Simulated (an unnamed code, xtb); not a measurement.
Ranking isomers of C5H7ClO

11 gas-phase structures of C5H7ClO, from a drawn sample of its isomers (lower ones may exist). Each was relaxed with GFN2-xTB; where two conformers were screened, the lower at r2SCAN-D4/def2-SVP//GFN2-xTB is listed:

A. `C=C(C)O/C=C\Cl`, a singlet
B. `CC/C=C(\Cl)C=O`, a singlet
C. `ClC1=CCCCO1`, a singlet
D. `O=C[C@@H]1CC[C@@H]1Cl`, a singlet
E. `Cl[C@@H]1CC12COC2`, a singlet
F. `O[C@@H]1[C@@H]2C[C@H](Cl)[C@H]12`, a singlet
G. `ClCC1=COCC1`, a singlet
H. `Cl/C=C/[C@@H]1CCO1`, a singlet
I. `Cl[C@@H]1C[C@]12CCO2`, a singlet
J. `CC1(C(=O)Cl)CC1`, a singlet
K. `C[C@@H]1CC=C(Cl)O1`, a singlet

Task: Make a reasoned guess at their ranking by r2SCAN-D4/def2-SVP//GFN2-xTB single-point energy.

Result: Calculated order at r2SCAN-D4/def2-SVP//GFN2-xTB: J (0.0), C (7.9), K (10.8), B (11.0), G (12.8), D (17.7), A (29.6), F (33.8), H (37.5), I (41.4), E (44.5) kcal/mol. Less than 1 kcal/mol parts K and B, so the order within that pair means little.

Energies above the lowest of each column, in kcal/mol; the last columns are at r2SCAN-D4/def2-SVP geometries and were run for some of them only (a dash: not run or not comparable):

```csv
structure,GFN2-xTB,HF/STO-3G,r2SCAN-D4/def2-SVP//GFN2-xTB,r2SCAN-D4/def2-SVP,CCSD(T)/def2-SVP + ΔMP2/def2-TZVPP
J,6.2,21.4,0.0,0.0,0.0
C,0.0,0.0,7.9,8.2,4.0
K,1.8,2.1,10.8,10.9,5.2
B,22.2,32.7,11.0,11.2,5.8
G,6.1,0.7,12.8,12.8,–
D,18.3,16.0,17.7,–,–
A,29.3,49.6,29.6,–,–
F,24.9,37.0,33.8,–,–
H,29.1,30.4,37.5,–,–
I,25.7,24.9,41.4,–,–
E,28.1,28.4,44.5,–,–
```

CCSD(T)/def2-SVP + ΔMP2/def2-TZVPP puts J lowest of those it was run on; GFN2-xTB picks C, HF/STO-3G picks C. Some further structures that were screened fall inside this span and aren't listed. Flexible structures stand in one conformer each, not always the lowest. Frequencies (GFN2-xTB) were run for B, C, J, K alone. The ΔMP2 step shifts differences by up to 4.6 kcal/mol, which makes them less sure. ΔMP2 is the change of the MP2 energy from the smaller to the larger basis.

Over these structures GFN2-xTB departs from r2SCAN-D4/def2-SVP//GFN2-xTB by 6.9 kcal/mol on average once a common shift is removed. The r2SCAN-D4/def2-SVP//GFN2-xTB energy: about 2 s on a shared host (unnamed code, xtb 6.7.1).

Hardware used for the timed runs behind this: 4 threads of Arm Neoverse V1. The machines were shared, and the unnamed code was a development build.
